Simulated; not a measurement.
Values are calculated unless marked as measured or tabulated.
All-electron atom: Lr3+ in [Rn] 5f14 (the NIST ground configuration). Level of theory: scalar-relativistic Kohn-Sham, BP86, spin-unpolarised, spherical densities, finite nucleus; Fermi nuclear charge, rms radius 5.95 fm (estimated from 0.836 A^(1/3) + 0.57 fm) (a radial shooting solver on a logarithmic mesh with Libxc functionals).

Normalised radial functions P(r) = r R(r), r in bohr:

r              6s       6p       6d
0.000909   0.0959   0.0031   0.0000
0.001242   0.1126   0.0050   0.0000
0.001696   0.1296   0.0081   0.0001
0.002299   0.1447   0.0128   0.0001
0.003141   0.1555   0.0205   0.0003
0.004291   0.1568   0.0323   0.0006
0.005862   0.1417   0.0501   0.0014
0.008009   0.1027   0.0755   0.0030
0.01094    0.0341   0.1089   0.0065
0.01495   -0.0618   0.1470   0.0136
0.02042   -0.1645   0.1787   0.0272
0.0279    -0.2272   0.1812   0.0511
0.03781   -0.1882   0.1262   0.0865
0.05165   -0.0102  -0.0064   0.1296
0.07057    0.2309  -0.1755   0.1568
0.0964     0.3103  -0.2509   0.1256
0.1317     0.0382  -0.0915   0.0044
0.1799    -0.3719   0.2297  -0.1584
0.2458    -0.3302   0.3313  -0.2079
0.3358     0.2867  -0.0444  -0.0250
0.4588     0.6179  -0.4811   0.2544
0.6218     0.0161  -0.3114   0.3067
0.8494    -0.8834   0.4015   0.0069
1.16      -1.0985   0.9265  -0.4280
1.585     -0.6837   0.8806  -0.7114
2.166     -0.2409   0.5005  -0.7183
2.959     -0.0446   0.1692  -0.4967
4.042     -0.0037   0.0306  -0.2299
5.522     -0.0001   0.0025  -0.0642
7.544     0.0000   0.0001  -0.0088

6s: eigenvalue -96.633 eV, 5 radial nodes at r = 0.0123, 0.0524, 0.135, 0.295, 0.625 bohr, <r> = 1.17 bohr, 90 % of the charge inside 1.66 bohr. 6p: eigenvalue -55.519 eV, 4 radial nodes at r = 0.0510, 0.145, 0.327, 0.721 bohr, <r> = 1.48 bohr, 90 % of the charge inside 2.14 bohr. 6d (empty): eigenvalue -23.619 eV, 3 radial nodes at r = 0.133, 0.345, 0.854 bohr, <r> = 2.23 bohr, 90 % of the charge inside 3.32 bohr.

Run time: the calculation behind this took 0.15 s of wall time on one thread (processor not recorded).
